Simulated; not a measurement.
These are CAM-B3LYP-D3(BJ)/def2-TZVP run with values and carry that method's errors. In this run the bonds changed from the drawn structure B1=BOB1. No frequencies were computed at this level; a stability line speaks of the orbitals, not of the geometry.

Input:
```yaml
crystal:
  periodic: [false, false, false]
  atoms:
    - { symbol: B, position_ang: [-0.579939, -1.034937, 0.089622] }
    - { symbol: B, position_ang: [-1.507878, 0.050091, -0.055075] }
    - { symbol: O, position_ang: [-0.368547, 1.060854, -0.126869] }
    - { symbol: B, position_ang: [0.628403, -0.019575, 0.019504] }
    - { symbol: H, position_ang: [1.827961, -0.056433, 0.072818] }
basis:
  gaussian: { orbitals: def2-tzvp }
hamiltonian:
  xc: cam_b3lyp
  dispersion: d3bj
relax:
  max_steps: 150
```

Output:

```
WARN dft: RAYON_NUM_THREADS=2 ignored (pool sized by the plan → 2); use --threads N
Functional definition: CAM-B3LYP
702 factors; their error is unknown
258 factors; integrals over basis functions are off by at most 3.5e-6 eV
mean field evaluation 1: about -4079.2841 eV, gradient 5.2e1 eV
mean field evaluation 2: about -4068.9727 eV, gradient 9.1e1 eV
mean field evaluation 4: about -4084.7001 eV, gradient 5.2e0 eV
mean field evaluation 8: about -4084.7843 eV, gradient 1.4e-1 eV
mean field evaluation 16: about -4084.7859 eV, gradient 8.6e-3 eV
mean field evaluation 32: about -4084.7936 eV, gradient 2.5e-5 eV
mean field -4084.79363571 eV, -150.1133973399 hartree, gradient 4.9e-6 eV, S^2 0.000000; 2 other end points of the search recorded, 0 dependent functions left out
reference -4084.79374156 eV, -150.1134012298 hartree; 12, 12 occupied and 118, 118 virtual orbitals, 702 factors
relax step   1: F+E_penalty+E_count = -4084.86076351 eV  Δ(F+E_penalty+E_count) = +0.000e0 eV  max|allowed force component| = 3.898e0 eV/Å  Δτ_max = 0.0000 Å  (190 SCF iters, accepted)
these checks for a lower state are left out or cut short: starts, cluster_reference, orbital_swaps, neighbouring_geometries, increment
702 factors; their error is unknown
258 factors; integrals over basis functions are off by at most 3.4e-6 eV
mean field evaluation 64: about -4084.8450 eV, gradient 1.7e1 eV
mean field -4085.51179009 eV, -150.1397890265 hartree, gradient 1.2e-5 eV, S^2 0.000000; 1 other end points of the search recorded, 0 dependent functions left out
reference -4085.51189505 eV, -150.1397928838 hartree; 12, 12 occupied and 118, 118 virtual orbitals, 702 factors
relax step   2: F+E_penalty+E_count = -4085.57627224 eV  Δ(F+E_penalty+E_count) = -7.155e-1 eV  max|allowed force component| = 3.571e0 eV/Å  Δτ_max = 0.1308 Å  (92 SCF iters, accepted)
these checks for a lower state are left out or cut short: starts, cluster_reference, orbital_swaps, neighbouring_geometries, increment
702 factors; their error is unknown
258 factors; integrals over basis functions are off by at most 2.4e-6 eV
mean field -4086.38295122 eV, -150.1718036074 hartree, gradient 1.1e-5 eV, S^2 0.000000; 0 other end points of the search recorded, 0 dependent functions left out
reference -4086.38305681 eV, -150.1718074877 hartree; 12, 12 occupied and 118, 118 virtual orbitals, 702 factors
relax step   3: F+E_penalty+E_count = -4086.44486673 eV  Δ(F+E_penalty+E_count) = -8.686e-1 eV  max|allowed force component| = 4.612e0 eV/Å  Δτ_max = 0.1950 Å  (58 SCF iters, accepted)
these checks for a lower state are left out or cut short: starts, cluster_reference, orbital_swaps, neighbouring_geometries, increment
702 factors; their error is unknown
258 factors; integrals over basis functions are off by at most 2.6e-6 eV
mean field -4086.67691462 eV, -150.1826065630 hartree, gradient 1.5e-5 eV, S^2 0.000000; 0 other end points of the search recorded, 0 dependent functions left out
reference -4086.67702030 eV, -150.1826104470 hartree; 12, 12 occupied and 118, 118 virtual orbitals, 702 factors
relax step   4: F+E_penalty+E_count = -4086.73824099 eV  Δ(F+E_penalty+E_count) = -2.934e-1 eV  max|allowed force component| = 3.123e0 eV/Å  Δτ_max = 0.1960 Å  (46 SCF iters, accepted)
these checks for a lower state are left out or cut short: starts, cluster_reference, orbital_swaps, neighbouring_geometries, increment
702 factors; their error is unknown
258 factors; integrals over basis functions are off by at most 2.4e-6 eV
mean field -4086.87926498 eV, -150.1900428018 hartree, gradient 1.8e-5 eV, S^2 0.000000; 0 other end points of the search recorded, 0 dependent functions left out
reference -4086.87937086 eV, -150.1900466927 hartree; 12, 12 occupied and 118, 118 virtual orbitals, 702 factors
relax step   5: F+E_penalty+E_count = -4086.94048684 eV  Δ(F+E_penalty+E_count) = -2.022e-1 eV  max|allowed force component| = 1.668e0 eV/Å  Δτ_max = 0.0680 Å  (42 SCF iters, accepted)
these checks for a lower state are left out or cut short: starts, cluster_reference, orbital_swaps, neighbouring_geometries, increment
702 factors; their error is unknown
258 factors; integrals over basis functions are off by at most 3.1e-6 eV
mean field evaluation 96: about -4086.8058 eV, gradient 3.3e-1 eV
mean field -4086.80600707 eV, -150.1873506233 hartree, gradient 1.4e-5 eV, S^2 0.000000; 0 other end points of the search recorded, 0 dependent functions left out
reference -4086.80611186 eV, -150.1873544741 hartree; 12, 12 occupied and 118, 118 virtual orbitals, 702 factors
relax step   6: F+E_penalty+E_count = -4086.86719634 eV  Δ(F+E_penalty+E_count) = +7.329e-2 eV  max|allowed force component| = 1.057e0 eV/Å  Δτ_max = 0.1991 Å  (50 SCF iters, rejected (line search))
these checks for a lower state are left out or cut short: starts, cluster_reference, orbital_swaps, neighbouring_geometries, increment
702 factors; their error is unknown
258 factors; integrals over basis functions are off by at most 2.6e-6 eV
mean field -4086.98039006 eV, -150.1937590801 hartree, gradient 2.6e-5 eV, S^2 0.000000; 0 other end points of the search recorded, 0 dependent functions left out
reference -4086.98049561 eV, -150.1937629587 hartree; 12, 12 occupied and 118, 118 virtual orbitals, 702 factors
relax step   7: F+E_penalty+E_count = -4087.04153622 eV  Δ(F+E_penalty+E_count) = -1.010e-1 eV  max|allowed force component| = 1.858e-1 eV/Å  Δτ_max = 0.0783 Å  (41 SCF iters, accepted)
these checks for a lower state are left out or cut short: starts, cluster_reference, orbital_swaps, neighbouring_geometries, increment
702 factors; their error is unknown
258 factors; integrals over basis functions are off by at most 2.4e-6 eV
mean field -4086.98524428 eV, -150.1939374692 hartree, gradient 1.3e-5 eV, S^2 0.000000; 0 other end points of the search recorded, 0 dependent functions left out
reference -4086.98534996 eV, -150.1939413527 hartree; 12, 12 occupied and 118, 118 virtual orbitals, 702 factors
relax step   8: F+E_penalty+E_count = -4087.04637832 eV  Δ(F+E_penalty+E_count) = -4.842e-3 eV  max|allowed force component| = 1.073e-1 eV/Å  Δτ_max = 0.0226 Å  (42 SCF iters, accepted)
these checks for a lower state are left out or cut short: starts, cluster_reference, orbital_swaps, neighbouring_geometries, increment
702 factors; their error is unknown
258 factors; integrals over basis functions are off by at most 2.4e-6 eV
mean field -4086.98645088 eV, -150.1939818111 hartree, gradient 1.7e-5 eV, S^2 0.000000; 0 other end points of the search recorded, 0 dependent functions left out
reference -4086.98655656 eV, -150.1939856944 hartree; 12, 12 occupied and 118, 118 virtual orbitals, 702 factors
relax step   9: F+E_penalty+E_count = -4087.04758755 eV  Δ(F+E_penalty+E_count) = -1.209e-3 eV  max|allowed force component| = 3.257e-2 eV/Å  Δτ_max = 0.0109 Å  (44 SCF iters, accepted)
these checks for a lower state are left out or cut short: starts, cluster_reference, orbital_swaps, neighbouring_geometries, increment
702 factors; their error is unknown
258 factors; integrals over basis functions are off by at most 2.4e-6 eV
mean field evaluation 128: about -4086.9865 eV, gradient 1.8e-5 eV
mean field -4086.98652236 eV, -150.1939844376 hartree, gradient 1.8e-5 eV, S^2 0.000000; 0 other end points of the search recorded, 0 dependent functions left out
reference -4086.98662802 eV, -150.1939883207 hartree; 12, 12 occupied and 118, 118 virtual orbitals, 702 factors
relax step  10: F+E_penalty+E_count = -4087.04765872 eV  Δ(F+E_penalty+E_count) = -7.117e-5 eV  max|allowed force component| = 1.019e-2 eV/Å  Δτ_max = 0.0031 Å  (45 SCF iters, accepted)
these checks for a lower state are left out or cut short: starts, cluster_reference, orbital_swaps, neighbouring_geometries, increment
702 factors; their error is unknown
258 factors; integrals over basis functions are off by at most 2.4e-6 eV
mean field -4086.98652395 eV, -150.1939844962 hartree, gradient 1.8e-5 eV, S^2 0.000000; 0 other end points of the search recorded, 0 dependent functions left out
reference -4086.98662962 eV, -150.1939883794 hartree; 12, 12 occupied and 118, 118 virtual orbitals, 702 factors
relax step  11: F+E_penalty+E_count = -4087.04766028 eV  Δ(F+E_penalty+E_count) = -1.558e-6 eV  max|allowed force component| = 1.846e-3 eV/Å  Δτ_max = 0.0003 Å  (44 SCF iters, accepted)
702 factors; their error is unknown
258 factors; integrals over basis functions are off by at most 2.4e-6 eV
mean field evaluation 160: about -4086.9865 eV, gradient 3.0e-4 eV
mean field -4086.98652395 eV, -150.1939844962 hartree, gradient 1.8e-5 eV, S^2 0.000000; 1 other end points of the search recorded, 0 dependent functions left out
reference -4086.98662962 eV, -150.1939883794 hartree; 12, 12 occupied and 118, 118 virtual orbitals, 702 factors
Total energy: -4087.04776595 eV, -150.1962350981 hartree
Atom 0 at    -0.660423    -1.312127    -0.083734 Å, force    -0.000605     0.001551     0.000299 eV/Å
Atom 1 at    -1.147427     0.187932     0.203078 Å, force    -0.001204    -0.001846     0.000136 eV/Å
Atom 2 at    -0.356772     1.091263    -0.349846 Å, force     0.000581     0.000673    -0.000292 eV/Å
Atom 3 at     0.503143    -0.048657     0.031872 Å, force     0.000880    -0.000830    -0.000161 eV/Å
Atom 4 at     1.661479     0.081589     0.198631 Å, force     0.000348     0.000452     0.000017 eV/Å
Dipole moment:     0.076611     0.253190     0.381615 e Å
```

Cost: roughly 60 core-seconds.
